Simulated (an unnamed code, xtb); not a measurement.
**Two isomers of C5H8SSe**

Structure X: `S=C1CC[C@H]([SeH])C1`, a singlet. Structure Y: `C[C@@H]1C[Se]C=CS1`, a singlet. Both are isolated molecules in the gas phase, relaxed with B3LYP-D3(BJ)/def2-SVP; the shapes shown needn't be the lowest conformers.

X (Å):

| atom | x (Å) | y (Å) | z (Å) |
| --- | --- | --- | --- |
| C | 0.2160 | 1.0841 | 0.9830 |
| C | -0.2117 | 1.6497 | -0.3600 |
| C | -1.2496 | 0.6581 | -0.9110 |
| C | -0.7806 | -0.6853 | -0.3317 |
| C | -0.3385 | -0.3244 | 1.0913 |
| S | 1.1057 | 1.8508 | 2.1058 |
| Se | -2.2000 | -2.0527 | -0.4605 |
| H | -0.5607 | 2.6889 | -0.2722 |
| H | 0.6840 | 1.6747 | -1.0074 |
| H | -2.2504 | 0.9033 | -0.5156 |
| H | -1.3159 | 0.6522 | -2.0081 |
| H | 0.0783 | -1.0539 | -0.9126 |
| H | -1.3770 | -3.1378 | 0.1096 |
| H | -1.2198 | -0.2877 | 1.7580 |
| H | 0.3764 | -1.0229 | 1.5488 |

Y (Å):

```xyz
15

C    -1.8521    2.0333   -0.3856
C    -1.3052    0.7490    0.2381
C    -1.4582   -0.4419   -0.7060
C    -1.0800   -2.0638    1.6864
C    -1.7264   -1.0940    2.3523
S    -2.2081    0.5145    1.8269
Se   -0.4974   -2.0555   -0.1220
H    -1.2913    2.2762   -1.3019
H    -2.9158    1.9226   -0.6486
H    -1.7572    2.8826    0.3083
H    -0.2409    0.8812    0.4844
H    -2.5188   -0.6890   -0.8531
H    -1.0177   -0.2020   -1.6863
H    -0.8500   -3.0017    2.1986
H    -2.0295   -1.2768    3.3885
```

Q: Which of the two would you expect CCSD(T)/def2-SVP + ΔMP2/def2-TZVPP electronic energies to favour?

A: Too close to call at this level: CCSD(T)/def2-SVP + ΔMP2/def2-TZVPP gives E(Y) − E(X) = +0.26 kJ/mol.

How the difference moves with the method:

```
                             level               geometry  E(Y) − E(X) (kJ/mol)  departure from the last row (kJ/mol)  job, with rough time for the two
                          GFN2-xTB               GFN2-xTB                  +39.11                                +38.84                      optimisation
                         HF/STO-3G               GFN2-xTB                  −40.32                                −40.58              single point, 0.66 s
                r2SCAN-D4/def2-SVP               GFN2-xTB                   +9.00                                 +8.74                 single point, 6 s
             B3LYP-D3(BJ)/def2-SVP  B3LYP-D3(BJ)/def2-SVP                   +5.75                                 +5.49                optimisation, 57 s
                       HF/def2-SVP  B3LYP-D3(BJ)/def2-SVP                  +30.06                                +29.80           part of the CCSD(T) run
                      MP2/def2-SVP  B3LYP-D3(BJ)/def2-SVP                  +26.01                                +25.75           part of the CCSD(T) run
                  CCSD(T)/def2-SVP  B3LYP-D3(BJ)/def2-SVP                  +27.87                                +27.61                      single point
CCSD(T)/def2-SVP + ΔMP2/def2-TZVPP  B3LYP-D3(BJ)/def2-SVP                   +0.26                                                   single point, 2.7 min
```

As drawn, Y has 1 C–Se, 1 C=C, 2 C–S, 1 C–H in place of 1 C=S, 3 C–C, 1 Se–H. Structure X has a 5-membered ring, Y a 6-membered ring.

The largest departure from CCSD(T)/def2-SVP + ΔMP2/def2-TZVPP is that of HF/STO-3G, 40.58 kJ/mol. The last row adds to CCSD(T) the change of the MP2 difference between the two basis sets, here −27.61 kJ/mol, a large step that makes the value less sure.

With thermal terms from frequencies at re-optimised GFN2-xTB minima (ideal gas, soft modes damped towards free rotors, one conformer each, 298.15 K, 1 atm): the zero-point term adds +4.17 kJ/mol; ΔH is +4.72 and ΔG +5.93 kJ/mol.

The correlated steps freeze 19 core orbitals; the filled d shell of Se is correlated, in a basis made for valence electrons. Run with the unnamed code, xtb 6.7.1; the last row on 4 threads of Arm Neoverse V1 on a shared host.

Wall time of the runs with 15 atoms in the input: unnamed code (10 runs), 0.32 to 64 s each. They ran on 4 threads of Arm Neoverse V1. The machines were shared with other jobs. The unnamed code was a development build.
